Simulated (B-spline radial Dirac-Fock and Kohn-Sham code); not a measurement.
## Electron momentum distribution of U⁷⁰⁺: Compton profiles

System: uranium as U⁷⁰⁺ in the configuration [Ar] 3d4.

Method: the impulse approximation on configuration-average Dirac-Fock orbitals. Computed with a B-spline atomic structure program. pz is in atomic units of momentum; subshell profiles are per electron, for a selection of subshells; open shells are spread over both j values by their weights.

```
  pz   J total   J 2s1/2   J 2p3/2   J 3p3/2   J 3d5/2
   0    0.5587    0.0264    0.0151    0.0351    0.0233
0.91    0.5573    0.0264    0.0151    0.0351    0.0233
 1.3    0.5557    0.0263    0.0151    0.0351    0.0233
 1.9    0.5523    0.0261    0.0151    0.0351    0.0233
 2.8    0.5448    0.0258    0.0151    0.0350    0.0233
   4    0.5303    0.0252    0.0151    0.0345    0.0232
 5.8    0.4995    0.0240    0.0150    0.0330    0.0232
 8.4    0.4393    0.0215    0.0149    0.0281    0.0228
  12    0.3431    0.0175    0.0144    0.0182    0.0208
  17    0.2292    0.0117    0.0131   0.00683    0.0154
  25    0.1272   0.00499   0.00981   0.00188   0.00659
  37   0.06084   0.00118   0.00495   0.00158   0.00130
  53   0.02573  0.000642   0.00163  0.000653  0.000153
  76  0.009849  0.000550  0.000333  0.000132  1.13e-05
 110  0.003434  0.000268  4.50e-05  1.69e-05    < 1e-6
```

J(0) = 0.5587. The 3p3/2 subshell gives the largest part, 25 %.

Mean momentum ⟨p⟩ by subshell (a.u.): 1s1/2 111, 2s1/2 39.9, 2p1/2 51.6, 2p3/2 41.7, 3s1/2 20.9, 3p1/2 24.7, 3p3/2 21.9, 3d3/2 26.0, 3d5/2 25.2.
